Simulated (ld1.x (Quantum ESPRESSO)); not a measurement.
How hard is this caesium (Cs) TM potential?

ld1.x (Quantum ESPRESSO) 7.5 input, shortened:

```
&input
   title='Cs', zed=55., rel=1, dft='PW91', iswitch=3,
   config='[Xe] 4f-2 5d1 6s0 6p0'
 /
 &inputp
   pseudotype=2, tm=.true., lloc=-1, rcloc=3.55,
   nlcc=.false.
 /
4
5S  1  0   2.00   0.00  1.65  1.65  0.0
5P  2  1   6.00   0.00  3.40  3.40  0.0
5D  3  2   1.00   0.00  4.20  4.20  0.0
4F  4  3  -2.00   0.05  3.70  3.70  0.0
 &test
   configts(1)='5s2 5p6 5d1 6s0 6p0'
 /
```

The pseudo-atom Hamiltonian at the reference potential is diagonalised in spherical Bessel functions j_l(qr) that vanish at 20 bohr, with q² up to the cutoff. All-electron valence levels (Ry): 5s -1.9806, 6s -0.1621, 5p -1.0097, 6p -0.0690, 5d -0.0425.

How do the lowest levels (Ry) of each channel move with the cutoff, and are there ghosts?

```tsv
cutoff (Ry)	s #1	s #2	s #3	p #1	p #2	p #3	d #1	d #2	f #1	f #2	Σ f·Δε (mRy)
8	-1.8720	-0.2874	-0.0532	-1.0083	-0.0681	0.0383	-0.0414	0.0326	0.0524	0.1668	225.6
12	-1.9350	-0.4086	-0.0871	-1.0096	-0.0682	0.0381	-0.0415	0.0325	0.0524	0.1664	92.0
21	-1.9638	-0.4672	-0.0998	-1.0097	-0.0682	0.0381	-0.0415	0.0325	0.0524	0.1663	33.7
30	-1.9696	-0.4766	-0.1016	-1.0097	-0.0682	0.0381	-0.0415	0.0325	0.0524	0.1663	21.9
40	-1.9787	-0.4914	-0.1042	-1.0097	-0.0682	0.0381	-0.0415	0.0325	0.0524	0.1663	3.7
50	-1.9800	-0.4934	-0.1046	-1.0097	-0.0682	0.0381	-0.0415	0.0325	0.0524	0.1663	1.3
70	-1.9803	-0.4940	-0.1047	-1.0097	-0.0682	0.0381	-0.0415	0.0325	0.0524	0.1663	0.6
90	-1.9806	-0.4944	-0.1047	-1.0097	-0.0682	0.0381	-0.0415	0.0325	0.0524	0.1663	0.1
400	-1.9806	-0.4944	-0.1048	-1.0097	-0.0682	0.0381	-0.0415	0.0325	0.0524	0.1663	0.0
```

Result: ghost state, extra bound levels that the all-electron valence spectrum of the same l lacks: s at -6.7 eV (a true bound ghost makes a file unfit for plane-wave use); 10 mRy is reached at 40 Ry and 1 mRy at 70 Ry.

5 of 7 tests not solved or not reliable.

The calculation behind this took 7.8 s of wall time on one thread (processor not recorded).
